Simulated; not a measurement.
Reaction (formal exchange of groups at the Al–C bond): `O[CH2][Al]([F])[Cl]` + `CO[Si](O)(O)O` → `O[Si](O)(O)[O][Al]([F])[Cl]` + `CCO`

Isolated molecules relaxed with PBE0-D4/def2-TZVP; ΔE leaves out vibrations. CBS: MP2 limit from def2 TZ/QZ plus the TZ coupled-cluster correction, frozen cores. Functionals use def2-TZVPP. Each species was taken in one conformer, which may not be the lowest.

```json
{"level": "LDA (SPW92)", "ΔE (eV)": "-2.37"}
{"level": "BLYP-D4", "ΔE (eV)": "-2.39"}
{"level": "PBE0-D4", "ΔE (eV)": "-2.47"}
{"level": "PBE0", "ΔE (eV)": "-2.47"}
{"level": "r2SCAN0", "ΔE (eV)": "-2.61"}
{"level": "CAM-B3LYP", "ΔE (eV)": "-2.56"}
{"level": "CCSD(T)/def2-TZVPP", "ΔE (eV)": "-2.61"}
{"level": "CCSD/CBS(def2)", "ΔE (eV)": "-2.65"}
```

(1) What does CCSD(T)/CBS give? (An estimate is asked.)

Largest T1 diagnostic among the species: 0.011.

Answers

(1) The calculation gave: -2.62 eV. The listed levels differ from it by 0.25, 0.23, 0.15, 0.15, 0.01, 0.06, 0.01, -0.03 eV.

In def2-TZVPP, CCSD(T) changes the Hartree–Fock value by +0.15 eV (the triples alone add +0.03 eV) and MP2 changes it by +0.08 eV. From r2SCAN to r2SCAN0 (25 % exact exchange), in def2-TZVPP and without D4, ΔE moves by −0.06 eV.

CCSD(T)/CBS has its own doubt, a few kJ/mol and more with outer-core shells, so smaller differences from it don't rank the levels.

Wall-clock times of runs on species here (8 to 12 atoms): BLYP-D4/def2-TZVPP single point (4 runs), 1.6 to 7 s each on 2 to 4 threads; PBE0-D4/def2-TZVP vibrational analysis (4 runs), 63 s to 3.2 min each on 2 to 4 threads, plus one NVIDIA H100 GPU for one of the runs. They ran on Arm Neoverse V1 or Arm Neoverse V2 (where recorded). Some hosts and some GPUs were shared, so the times are rough. The program was a development build.
